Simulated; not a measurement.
All-electron atom: Fr in [Rn] 7s1 (the NIST ground configuration). All-electron calculation, Dirac Kohn-Sham, PBE, spin-unpolarised, spherical densities, finite nucleus; Fermi nuclear charge, rms radius 5.6951 fm. Program: a radial shooting solver on a logarithmic mesh with Libxc functionals.

Normalised radial functions P(r) = r R(r) (large component), r in bohr:

| r | 6s1/2 | 6p1/2 |
|---|---|---|
| 0.001114 | 0.0528 | 0.0072 |
| 0.001546 | 0.0649 | 0.0099 |
| 0.002146 | 0.0783 | 0.0139 |
| 0.003003 | 0.0920 | 0.0199 |
| 0.004168 | 0.1031 | 0.0286 |
| 0.005787 | 0.1078 | 0.0411 |
| 0.008033 | 0.1001 | 0.0587 |
| 0.01115 | 0.0726 | 0.0818 |
| 0.01548 | 0.0196 | 0.1087 |
| 0.02149 | -0.0562 | 0.1321 |
| 0.02983 | -0.1329 | 0.1362 |
| 0.04141 | -0.1628 | 0.0974 |
| 0.05795 | -0.0870 | -0.0034 |
| 0.08044 | 0.0887 | -0.1329 |
| 0.1117 | 0.2277 | -0.1913 |
| 0.155 | 0.1240 | -0.0651 |
| 0.2152 | -0.1957 | 0.1860 |
| 0.2987 | -0.3067 | 0.2552 |
| 0.4147 | 0.0773 | -0.0496 |
| 0.5757 | 0.4739 | -0.3934 |
| 0.7991 | 0.2069 | -0.2561 |
| 1.118 | -0.5325 | 0.3343 |
| 1.552 | -0.8979 | 0.7707 |
| 2.155 | -0.6805 | 0.7410 |
| 2.992 | -0.2889 | 0.4254 |
| 4.153 | -0.0674 | 0.1508 |
| 5.765 | -0.0077 | 0.0312 |
| 8.003 | -0.0003 | 0.0032 |
| 11.11 | 0.0000 | 0.0001 |
| 15.42 | 0.0000 | 0.0000 |

6s1/2: eigenvalue -28.217 eV, 5 radial nodes at r = 0.0170, 0.0691, 0.178, 0.395, 0.882 bohr, <r> = 1.77 bohr, 90 % of the charge inside 2.54 bohr. 6p1/2: eigenvalue -15.557 eV, 4 radial nodes at r = 0.0574, 0.169, 0.399, 0.937 bohr, <r> = 2.06 bohr, 90 % of the charge inside 3.01 bohr.

Cost: the calculation behind this needed 0.18 s on one thread (processor not recorded).
